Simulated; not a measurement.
Values are calculated unless marked as measured or tabulated.
All-electron atom: Tb+ in [Xe] 4f9 6s1.

Level of theory: Dirac Kohn-Sham, LDA (Slater exchange, Perdew-Wang correlation), spin-unpolarised, spherical densities, finite nucleus; open shells fill j = l - 1/2 first; Fermi nuclear charge, rms radius 5.06 fm (a radial shooting solver on a logarithmic mesh with Libxc functionals).

Energy parts (hartree):
| part | energy |
|---|---|
| total | -11710.0334 |
| kinetic | 12801.5148 |
| electron-nucleus | -28818.2787 |
| Hartree | 4556.0066 |
| exchange-correlation | -249.2760 |

Orbitals (lengths in bohr, moments of r in powers of bohr):
| orbital | occ. | eigenvalue (hartree) | <r^4> |
|---|---|---|---|
| 1s1/2 | 2 | -1901.900 | 1.066e-06 |
| 2s1/2 | 2 | -315.3505 | 0.0001679 |
| 2p1/2 | 2 | -299.8363 | 0.0001035 |
| 2p3/2 | 4 | -272.4323 | 0.0001371 |
| 3s1/2 | 2 | -70.09406 | 0.006495 |
| 3p1/2 | 2 | -63.32526 | 0.005877 |
| 3p3/2 | 4 | -57.67063 | 0.007255 |
| 3d3/2 | 4 | -45.95412 | 0.005206 |
| 3d5/2 | 6 | -44.71911 | 0.005557 |
| 4s1/2 | 2 | -14.04503 | 0.1605 |
| 4p1/2 | 2 | -11.39298 | 0.1820 |
| 4p3/2 | 4 | -10.12792 | 0.2254 |
| 4d3/2 | 4 | -5.75024 | 0.3228 |
| 4d5/2 | 6 | -5.52184 | 0.3462 |
| 4f5/2 | 6 | -0.36622 | 4.272 |
| 4f7/2 | 3 | -0.33736 | 4.938 |
| 5s1/2 | 2 | -1.98373 | 5.902 |
| 5p1/2 | 2 | -1.26862 | 10.34 |
| 5p3/2 | 4 | -1.10575 | 13.68 |
| 5d3/2 | 0 | -0.27057 | 158.5 |
| 5d5/2 | 0 | -0.26110 | 176.4 |
| 5f5/2 | 0 | -0.04004 | 43660 |
| 5f7/2 | 0 | -0.04000 | 43970 |
| 6s1/2 | 1 | -0.33063 | 361.9 |
| 6p1/2 | 0 | -0.21386 | 856.1 |
| 6p3/2 | 0 | -0.19922 | 1044 |
| 7s1/2 | 0 | -0.10170 | 8771 |

The highest occupied level is 6s1/2 at -8.997 eV. The electron density at the nucleus is 6.839e+05 e/bohr^3. For comparison, the ionisation energy in NIST's Atomic Spectra Database is 11.51 eV (semi-empirical). In exact Kohn-Sham theory the highest level is minus the ionisation energy, but local and semilocal functionals leave it too shallow, through self-interaction and a potential that decays too fast; potentials with the right tail come closer.

Beside tabulated values, note that spin-unpolarised runs miss the spin-polarisation part of the exchange energy of open shells.

The calculation behind this took 0.27 s of wall time on one thread (processor not recorded).
